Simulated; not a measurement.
Reactions of orthosilicic acid.

Calculated with an electronic-structure code (gas phase, PBE0-D4/def2-TZVP geometries, no zero-point term in ΔE). CCSD(T)/CBS adds triple-zeta CCSD(T) − MP2 to the extrapolated MP2 energy (def2 sets, frozen cores). This one scheme is used for every species. Double bonds are as drawn, so ΔE can hold a change between cis and trans. Functionals use def2-TZVPP. B3LYP here is the variant with VWN-RPA as its local correlation; programs differ in this. def2 core potentials past Kr. For Sn outer-core shells are correlated without core-valence functions, which leaves a few kJ/mol of doubt a bond. Each species was taken in one conformer, which may not be the lowest.

```tsv
reaction	B3LYP-D4 (kJ/mol)	CCSD(T)/CBS(def2) (kJ/mol)
`O[Si](O)(O)O` + `C[N](C)[Sn][N](C)C` → `CN(C)[Si](O)(O)O` + `C[N](C)[Sn][OH]`	12	17
`O[Si](O)(O)O` + `O[SiH2]N[SiH](O)O` → `O[SiH2]N[Si](O)(O)O` + `O[SiH](O)O`	0	-1
`O[Si](O)(O)O` + `OCBCl` → `OC[Si](O)(O)O` + `OBCl`	-10	-4
`O[Si](O)(O)O` + CH₃OH → `OC[Si](O)(O)O` + H₂O	128	129
`O[Si](O)(O)O` + `OC[SiH](O)F` → `O[SiH](F)[Si](O)(O)O` + `OCO`	166	178
`O[Si](O)(O)O` + H₂S → `O[Si](O)(O)S` + H₂O	56	54
`O[Si](O)(O)O` + H₂ → `O[SiH](O)O` + H₂O	101	99
`O[Si](O)(O)O` + `CBO[SiH2]F` → `O[Si](O)(O)O[SiH2]F` + `CBO`	-26	-23
`O[Si](O)(O)O` + `BOC(C)F` → `BO[Si](O)(O)O` + `CC(O)F`	5	8
`O[Si](O)(O)O` + `C/C=N/CF` → `O[Si](O)(O)CF` + `C/C=N/O`	263	276
```

Largest T1 diagnostic: 0.017, for `C[N](C)[Sn][OH]`.

Wall times of runs on species here (2 to 19 atoms): PBE0-D4/def2-TZVPP single point (27 runs), 0.05 to 20 s each on 2 to 4 threads, plus one NVIDIA H100 GPU for 6 of the runs; PBE0-D4/def2-TZVP vibrational analysis (18 runs), 0.15 s to 4.2 min each on 2 to 4 threads, plus one NVIDIA H100 GPU for 2 of the runs. They ran on various AMD EPYC, Arm Neoverse and Intel Xeon processors (where recorded). Some hosts and some GPUs were shared, and the program was a development build.
